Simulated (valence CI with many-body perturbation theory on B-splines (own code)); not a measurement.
Results of a calculation; reference values are marked as such.
Run record, Lv3+

The program does CI of the valence electrons with many-body perturbation theory for a frozen closed Dirac-Fock core.

Command, and the settings that its task file holds:

```sh
python run_cv.py task.json out
```

```
atom Lv  Z=116  mass_number=293  rms_radius_fm=6.1226
core [Rn] 5f14 6d10
valence 7s3
avg = 1
basis = S
breit = 1
cap = 10000
capref = 1200
cscale = 1
de = 0.0
dress = 0
eps = 2e-08
extrap = 1
h = 0.27
hh = 1
l2 = 3
lcore = 6
maxit = 60
n2 = 5
natural = 1
nlev = 21
nno = [3, 3, 3, 2, 1]
nroot = 26
nsp = [3, 3, 2, 1, 0]
pt2 = 1
qed = 1
rpa = 1
s1 = 1
s2 = 1
s3 = 1
screen = 1
tol = 2e-05
whole = 1
```

**Question.** What became of the run, and why?

**Answer.** It gave no result: a shell was given more electrons than it holds. The program said: "a valence shell holds more than 4l+2 electrons".
